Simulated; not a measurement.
Calculated with an electronic-structure code (gas phase, PBE0-D4/def2-TZVP geometries, no zero-point term in ΔE). CCSD(T)/CBS adds triple-zeta CCSD(T) − MP2 to the extrapolated MP2 energy (def2 sets, frozen cores). Double bonds are as drawn, so ΔE can hold a change between cis and trans. Functionals use def2-TZVPP. One conformer a species, not always the lowest.

Reaction (formal exchange of groups at the Si–C bond): `C[SiH2][SiH](C)F` + `F/C=C/Cl` → `C[SiH](F)[SiH2]Cl` + `C/C=C\F`

(1) Is it downhill or uphill in electronic energy at CCSD(T)/CBS, and by how much? (An estimate is asked.)

(2) What do these levels give: r2SCAN-D4, ωB97M-V, B2PLYP, SCS-MP2/def2-TZVPP, CCSD/def2-TZVPP, SCS-MP2/def2-QZVPP? (Estimate.)

Largest T1 diagnostic among the species: 0.011.

## Answers

(1) The program gave: Downhill: ΔE = -32.7 kcal/mol.

(2) The calculation gave: r2SCAN-D4 -31.8, ωB97M-V -32.2, B2PLYP -32.3, SCS-MP2/def2-TZVPP -32.7, CCSD/def2-TZVPP -32.6, SCS-MP2/def2-QZVPP -33.2 kcal/mol.

In def2-TZVPP, CCSD(T) changes the Hartree–Fock value by +4.1 kcal/mol (the triples alone add +0.7 kcal/mol) and MP2 changes it by +3.1 kcal/mol. From PBE to PBE0 (25 % exact exchange), in def2-TZVPP and without D4, ΔE moves by −1.6 kcal/mol.

Wall times of runs on species here (6 to 14 atoms): PBE0-D4/def2-TZVPP single point (4 runs), 1.7 to 3.2 s each; PBE0-D4/def2-TZVP vibrational analysis (3 runs), 45 s to 2.2 min each. They ran on 2 to 4 threads of AMD EPYC 9R45 or Intel Xeon at 2.8 GHz (where recorded). Some hosts were shared with other jobs. The program was a development build.
